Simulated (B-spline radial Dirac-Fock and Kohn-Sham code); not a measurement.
## Elastic scattering of 964 eV electrons by atomic curium

Calculated with a radial finite-basis atomic code, using relativistic (Dirac) partial waves in the static field of the Dirac-Fock atom with Furness-McCarthy exchange, without polarisation or absorption potentials.

Input of the calculation (task.json; shells as n, l, electrons):

```json
{"items": [{
  "Z": 96,
  "q": 0,
  "cfg": [[1, 0, 2], [2, 0, 2], [2, 1, 6], [3, 0, 2], [3, 1, 6], [3, 2, 10], [4, 0, 2], [4, 1, 6], [4, 2, 10], [4, 3, 14], [5, 0, 2], [5, 1, 6], [5, 2, 10], [5, 3, 7], [6, 0, 2], [6, 1, 6], [6, 2, 1], [7, 0, 2]],
  "A": 247,
  "rrms": 5.8153,
  "do": "elastic",
  "energies": [[964.0, 0]],
  "theta": [0, 0.5, 1, 2, 4, 8, 12, 16, 24, 32, 45, 60, 75, 90, 105, 120, 135, 150, 165, 180]
}]}
```

Command: `python xray2_run.py task.json out`

```
θ (°)  dσ/dΩ (Å²/sr)  Sherman function
    0           93.6             0.000
  0.5           92.3             0.000
    1           88.6             0.000
    2           75.7             0.000
    4           43.9             0.000
    8           11.6             0.001
   12           3.93             0.001
   16           1.67            -0.005
   24          0.526            -0.027
   32          0.235            -0.008
   45          0.148             0.100
   60         0.0404            -0.003
   75         0.0412            -0.136
   90         0.0815             0.102
  105        0.00627             0.460
  120         0.0601            -0.219
  135         0.0967            -0.113
  150        0.00319            -0.415
  165          0.141             0.003
  180          0.318             0.000
```

The total elastic cross section is 3.99 Å², the first transport cross section 0.808 Å² and the second, weighted with (3/2) sin²θ, 0.876 Å². The mean deflection is ⟨1 − cos θ⟩ = 0.202, and 8.6 % of the collisions scatter beyond 90°.

On this grid of angles the cross section has minima near 60°, 105°, 150°, from interference among the few low partial waves with large phase shifts.

Phase shifts modulo π (rad) for κ = −1 to −5: -0.384, 0.439, 1.412, -0.807, 0.314.
